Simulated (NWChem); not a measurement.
|  | SMILES | formula | geometry optimised at |
|---|---|---|---|
| A | [Cl][Sn]([OH])([OH])[NH2] | SnNH4O2Cl | PBE0/def2-SVP |
| B | [CH3][Zr]([F])=[O] | CH3FOZr | PBE0/def2-SVP |
| C | [F][Sr][Cl] | SrClF | PBE0/def2-SVP |
| D | [Sn]([NH2])[NH2] | SnN2H4, singlet | PBE0/def2-SVP |

Q: Rank by dipole moment, lowest first, as NWChem gives it at TPSS/STO-3G, non-relativistic. Flexible species stand in one conformer each, which need not be the lowest.

A: D (1.55 D), A (2.31 D), B (4.05 D), C (5.72 D)
